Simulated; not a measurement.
Reactions of F₂H₅NOSi₂ (`O[SiH](F)N[SiH2]F`).

Isolated molecules relaxed with PBE0-D4/def2-TZVP; ΔE leaves out vibrations. CCSD(T)/CBS is the MP2 limit (def2-TZVPP, def2-QZVPP) plus CCSD(T) − MP2 in def2-TZVPP, frozen cores. This one scheme is used for every species. For Se outer-core shells are correlated without core-valence functions, which leaves a few kJ/mol of doubt a bond. Scalar relativity is left out up to krypton. Each species was taken in one conformer, which may not be the lowest.

(1) Order these by ΔE at CCSD(T)/CBS, lowest first. (Estimate.)
A. `O[SiH](F)N[SiH2]F` + `N=C(N)S` → `N=C(S)N[SiH2]F` + `N[SiH](O)F`
B. `O[SiH](F)N[SiH2]F` + `C[SiH](O)O` → `C[Si@H](O)O[Si@@H](O)F` + `N[SiH2]F`
C. `O[SiH](F)N[SiH2]F` + `CC(=O)O` → `CC(=O)O[SiH2]F` + `N[SiH](O)F`
D. `O[SiH](F)N[SiH2]F` + H–F → `O[SiH](F)F` + `N[SiH2]F`
E. `O[SiH](F)N[SiH2]F` + `BC(=C)S` → `BC(=C)S[SiH2]F` + `N[SiH](O)F`
F. `O[SiH](F)N[SiH2]F` + `OBS` → `F[SiH2]OBS` + `N[SiH](O)F`
G. `O[SiH](F)N[SiH2]F` + CH₄ → `C[SiH](F)N[SiH2]F` + H₂O
H. `O[SiH](F)N[SiH2]F` + `OC#C[SeH]` → `O[Si](O)(F)N[SiH2]F` + `C#C[SeH]`

Largest T1 diagnostic: 0.015, for `CC(=O)O`.

Results:

(1) H (-223.3 kJ/mol), D (-81.4 kJ/mol), B (-66.4 kJ/mol), F (-32.8 kJ/mol), C (-22.6 kJ/mol), A (+4.9 kJ/mol), E (+15.4 kJ/mol), G (+109.3 kJ/mol).

Wall times of runs on species here: PBE0-D4/def2-TZVP vibrational analysis (15 runs), 0.8 s to 4.9 min each. They ran on 2 to 4 threads of various AMD EPYC, Arm Neoverse and Intel Xeon processors (where recorded), plus one NVIDIA H100 GPU for one of the runs. Some shared hosts and GPUs; development build.
